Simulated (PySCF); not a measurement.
Isomers of C3H7N. All species are isolated molecules in the gas phase. One relaxed conformer stands for each flexible species; it need not be the lowest. Strings in code marks are SMILES.

Quantity: vertical ionisation energy (energy after one electron is removed minus that of the parent at the parent's geometry), in eV.

Level 1: PBE-D3(BJ)/def2-TZVP // PBE0-D4/def2-TZVP (PySCF)
Level 2: PBE/6-31G* // PBE0-D4/def2-TZVP (PySCF)
Level 3: SVWN5/6-31G* // PBE0-D4/def2-TZVP (PySCF)
Level 4: minus the HOMO energy of PBE0-D4/def2-TZVP (PySCF)

```csv
species,level 1,level 2,level 3,level 4
`NC1CC1`,8.97,8.72,8.84,6.89
`C/C=C/N`,7.82,7.57,7.74,5.70
```
